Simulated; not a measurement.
Calculated with an electronic-structure code (gas phase, PBE0-D4/def2-TZVP geometries, no zero-point term in ΔE). CCSD(T)/CBS adds triple-zeta CCSD(T) − MP2 to the extrapolated MP2 energy (def2 sets, frozen cores). This one scheme is used for every species. Functionals use def2-TZVPP. B3LYP here is the variant with VWN-RPA as its local correlation; programs differ in this. For Ge outer-core shells are correlated without core-valence functions, which leaves a few kJ/mol of doubt a bond. Scalar relativity is left out up to krypton. Each species was taken in one conformer, which may not be the lowest.

Reaction (ligand exchange at a Ge–C bond): `C=C=[CH][GeH3]` + `N=C=O` → `O=C=[N][GeH3]` + `C=C=C`

```
         level  ΔE (kJ/mol)  difference from CCSD(T)/CBS
      B3LYP-D4        -42.9                         -1.2
       ωB97X-V        -45.2                         -3.5
        B2PLYP        -45.3                         -3.6
           PBE        -34.5                          7.2
         B3LYP        -45.5                         -3.8
MP2/def2-TZVPP        -42.1                         -0.4
 HF/def2-QZVPP        -65.5                        -23.8
MP2/def2-QZVPP        -41.6                          0.1
  HF/CBS(def2)        -65.6                        -23.9
CCSD/CBS(def2)        -44.8                         -3.1
   CCSD(T)/CBS        -41.7                            0
```

Largest T1 diagnostic among the species: 0.018.

From PBE to PBE0 (25 % exact exchange), in def2-TZVPP and without D4, ΔE moves by −5.0 kJ/mol. In def2-TZVPP, CCSD(T) changes the Hartree–Fock value by +21.2 kJ/mol (the triples alone add +3.1 kJ/mol) and MP2 changes it by +22.3 kJ/mol.

CCSD(T)/CBS has its own doubt, a few kJ/mol and more with outer-core shells, so smaller differences from it don't rank the levels.

Wall times of runs on species here (4 to 10 atoms): PBE0-D4/def2-TZVPP single point (4 runs), 0.7 to 2.5 s each on 2 to 4 threads; wB97X-V/def2-TZVPP single point (4 runs), 2.2 to 6 s each on 2 to 4 threads; MP2/def2-QZVPP single point, 17 s on 4 threads; CCSD(T)/def2-QZVPP single point (3 runs), 11 s to 1.9 min each on 2 to 4 threads, plus one NVIDIA H100 GPU for one of the runs. They ran on various AMD EPYC and Arm Neoverse processors (where recorded). Some hosts and some GPUs were shared, so the times are rough. The program was a development build.
